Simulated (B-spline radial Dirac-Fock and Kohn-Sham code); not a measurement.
## Photoelectron lines of Cd²⁺ at 2550 eV

System: the Cd²⁺ ion in the configuration 1s2 2s2 2p6 3s2 3p6 3d10 4s2 4p6 4d10.

These are calculated numbers from a B-spline atomic structure program; the model is a relativistic central-field model (Hartree-Slater potential of the initial state, Latter tail, multipole expansion of the photon field, Dirac-Fock thresholds). The asymmetry parameter β is from the dipole term alone. Kinetic energies are from the vacuum level.

The last column is dσ/dΩ = σ/(4π) · [1 − (β/2) P₂(cos θ)] at θ = 0° from the beam of unpolarised light.

```csv
subshell,electrons,binding (eV),kinetic (eV),σ (kb),β,dσ/dΩ (kb/sr)
3s,2,800.8,1749.2,17.5,1.99,≈ 0
3p1/2,2,681.8,1868.2,21.3,1.60,0.338
3p3/2,4,647.1,1902.9,?,?,?
3d3/2,4,438.2,2111.8,21.7,1.19,0.699
3d5/2,6,431.5,2118.5,31.0,1.16,1.04
4s,2,143.5,2406.5,3.58,1.99,≈ 0
4p1/2,2,104.1,2445.9,3.59,1.62,0.0536
4p3/2,4,98.28,2451.7,6.73,1.66,0.0899
4d3/2,4,36.52,2513.5,2.28,1.19,0.0737
4d5/2,6,35.82,2514.2,3.23,1.15,0.110
```

Problem. What are σ and β for 3p3/2?

Solution. σ = 40.8 kb, the largest of all subshells and 27 % of the total, and β = 1.64, which gives dσ/dΩ = 0.583 kb/sr.

Run: 6.9 s of CPU time on 1 thread of Neoverse-N1 (shared host), peak memory 0.36 GiB.
